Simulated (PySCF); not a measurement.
PBE0-D3(BJ)/def2-SVP geometry optimisation, IEF-PCM water with PySCF 2.14 and geomeTRIC: [Mn(CNH)6]2+, charge 2, multiplicity 2. Start (model start, shaken):

```
19

Mn    0.0000    0.0045   -0.0041
C    -0.0134   -0.0068    2.0351
N     0.0009    0.0201    3.2026
H    -0.0093    0.0073    4.2253
C     0.0016   -0.0140   -2.0504
N     0.0104   -0.0202   -3.2169
H    -0.0285   -0.0193   -4.2476
C     2.0465   -0.0190    0.0041
N     3.2123   -0.0028   -0.0377
H     4.2119   -0.0007    0.0017
C    -2.0730   -0.0072   -0.0147
N    -3.2221    0.0159   -0.0121
H    -4.2205    0.0133   -0.0088
C    -0.0017    2.0517    0.0010
N    -0.0184    3.2111    0.0204
H    -0.0232    4.2329    0.0018
C    -0.0096   -2.0200    0.0114
N    -0.0180   -3.2089    0.0086
H    -0.0028   -4.2098   -0.0010
```

```csv
step,E − E(start) / kcal mol⁻¹,largest force / Eh bohr⁻¹
0,0.00,0.07771
1,-8.94,0.01600
2,-9.70,0.02158
3,-11.28,0.00725
4,-11.27,0.00392
5,-11.61,0.00155
6,-11.63,0.00118
7,-11.66,0.00065
8,-11.67,0.00042
```

The optimisation met its thresholds. End point:

```
19

Mn   -0.0048    0.0039   -0.0001
C    -0.0556   -0.0410    1.9425
N    -0.0856   -0.0662    3.0995
H    -0.1165   -0.0964    4.1113
C     0.0423    0.0451   -1.9434
N     0.0704    0.0688   -3.1005
H     0.0929    0.0937   -4.1126
C     1.9370   -0.0466   -0.0513
N     3.0938   -0.0764   -0.0899
H     4.1055   -0.1097   -0.1171
C    -1.9480    0.0501    0.0430
N    -3.1051    0.0790    0.0672
H    -4.1172    0.1029    0.0908
C    -0.0538    1.9470   -0.0560
N    -0.0868    3.1037   -0.0882
H    -0.1158    4.1153   -0.1244
C     0.0396   -1.9397    0.0528
N     0.0627   -3.0967    0.0832
H     0.0882   -4.1088    0.1117
```

Metal–donor distances, start → end: C2 2.039 → 1.944 Å, C5 2.046 → 1.944 Å, C8 2.047 → 1.943 Å, C11 2.073 → 1.944 Å, C14 2.047 → 1.944 Å, C17 2.025 → 1.945 Å.

No frequencies were computed, so the end point may be a saddle point. 1 SCF steps did not converge.

The job took 25 min on one thread of Arm Neoverse V1 (shared host), with 229 basis functions and a peak of 1.8 GiB, launched as `OMP_NUM_THREADS=1 python lf_run.py task.json out`.
